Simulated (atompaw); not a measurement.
PBEsol PAW (atompaw) dataset for lawrencium, scalar-relativistic all-electron reference.

```json
{"Element": "lawrencium", "Generator": "atompaw 4.2.0.5", "Type": "PAW", "Functional": "PBEsol", "Relativity": "scalar-relativistic", "Frozen core": "[Xe] 4f14 5d10", "Valence charge": "25", "Reference configuration": "5f14 6s2 6p6 6d0 7s2 7p0 (charge +1)", "Partial waves": "6s (bound): rc 1.45 bohr; 7s (bound): rc 1.85 bohr; 6p (bound): rc 1.75 bohr; 7p (bound, empty): rc 3.00 bohr; 6d (bound, empty): rc 3.00 bohr; 6d channel at 1.65 Ry: rc 3.00 bohr; 5f (bound): rc 0.95 bohr; 5f channel at 2.45 Ry: rc 0.95 bohr", "Local potential": "bessel scheme, radius 2.05 bohr", "Core correction": "smooth core density matched at 2.70 bohr", "Augmentation charge": "besselshape compensation charge, radius 2.60 bohr; PAW radius 3.00 bohr; waves and projectors: custom polynom vanderbiltortho"}
```

Calculated quality:

```json
{
  "Cutoffs needed": "230 Ry and over 300 Ry (the cutoffs (Ry, on a coarse ladder) from which the occupation-weighted sum of valence levels, in a spherical-Bessel basis at the reference potential, stays within 10 and 1 mRy of its value at 400 Ry)",
  "Ghost test": "no extra level below or beside the all-electron valence levels (s, p, d, f tested) (spherical-Bessel basis up to 400 Ry, 20 bohr box)",
  "Lowest eigenvalue of the overlap operator": "0.23 (s channel)",
  "Overlap eigenvalues printed by atompaw (projector basis)": "0.268, 0.506, 0.861, 2.61, 3.23, 12.4, 20.6, 224",
  "Share of each valence orbital outside the PAW sphere": "6s 0 %, 7s 51 %, 6p 1 %, 7p 85 %, 6d 31 %, 5f 0 %"
}
```

Generation and tests took about 10 s on one core of a shared server CPU.
